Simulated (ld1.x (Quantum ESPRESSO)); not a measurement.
Pseudopotential generation for Md: TM, PBE, scalar-relativistic.

```
Element                 : mendelevium
Generator               : ld1.x (Quantum ESPRESSO) 7.5
Type                    : norm-conserving Troullier–Martins (Kleinman–Bylander form)
Functional              : PBE
Relativity              : scalar-relativistic
Frozen core             : [Rn]
Valence charge          : 15
Reference configuration : 5f13 6d0 7s1.75 7p0.25
Partial waves           : 7s (bound): rc 2.50 bohr; 7p (bound): rc 3.90 bohr; 6d (bound, empty): rc 0.85 bohr; 5f (bound): rc 1.30 bohr
Local potential         : all-electron potential smoothed inside 0.90 bohr (lloc = -2)
Core correction         : Bessel-smoothed model core, default radius (core density twice the valence density)
```

All-electron outer shells of the reference configuration (PBE, scalar-relativistic, ld1.x):

| shell | level (eV) | outermost node (bohr) | outermost maximum (bohr) |
| --- | --- | --- | --- |
| 6s | -62.56 | 0.65 | 1.12 |
| 6p | -25.80 | 0.75 | 1.38 |
| 5f | -5.92 | 0.36 | 0.81 |
| 7s | -4.42 | 1.47 | 3.11 |
| 7p | -1.06 | 1.97 | 5.00 |
| 6d | -0.71 | 0.89 | 2.42 |

Task: Does the generator finish with these settings?

Result: Yes, a potential is produced.

Task: Estimate the cutoffs (Ry, on a coarse ladder) from which the occupation-weighted sum of valence levels, in a spherical-Bessel basis at the reference potential, stays within 10 and 1 mRy of its value at 400 Ry.

Result: 180 Ry and 260 Ry.

Task: What does a ghost test show?

Result: Ghost states, extra bound levels that the all-electron valence spectrum of the same l lacks: s at -378.1 eV, p at -277.1 eV, d at -125.0 eV, s at -78.2 eV, p at -16.0 eV. A true bound ghost makes a file unfit for plane-wave use. The logarithmic derivative shows an extra or strongly shifted pseudo pole above the reference energy (d near 0.89 Ry).

Task: Which valence shell sets the plane-wave cutoff?

Result: 5f: its level needs 160 Ry to come within 1 mRy, against 12 Ry for 7s.

Its largest configuration-test error is -3661 meV (5f11 6d0 7s0 7p0), which is poor. 1 of 7 tests not solved or not reliable. Not counted: 5f12 6d1 7s1 7p0 (solver errors, printed error -4.5 eV).

Time and hardware: the calculation behind this took 2.4 s of wall time on one thread (processor not recorded).
